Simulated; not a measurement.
Ir3+, configuration [Xe] 4f14 5d5 6s1 (not the ground configuration). Calculated with a radial shooting solver on a logarithmic mesh with Libxc functionals: scalar-relativistic Kohn-Sham, PBE, spin-unpolarised, spherical densities, finite nucleus; Fermi nuclear charge, rms radius 5.4032 fm.

Normalised radial functions P(r) = r R(r), r in bohr:

r,5d
0.00102,0.0000
0.001584,0.0000
0.00248,0.0001
0.003851,0.0003
0.006027,0.0009
0.009358,0.0029
0.01465,0.0091
0.02293,0.0271
0.0356,0.0711
0.05572,0.1599
0.08651,0.2671
0.1354,0.2549
0.2102,-0.0490
0.3291,-0.4162
0.515,-0.1915
0.7997,0.5268
1.252,0.9067
1.944,0.6334
3.042,0.2034
4.723,0.0238
7.393,0.0005

5d: eigenvalue -39.615 eV, 2 radial nodes at r = 0.200, 0.585 bohr, <r> = 1.51 bohr, 90 % of the charge inside 2.28 bohr.

The calculation behind this took 0.21 s (wall time) on one thread (processor not recorded).
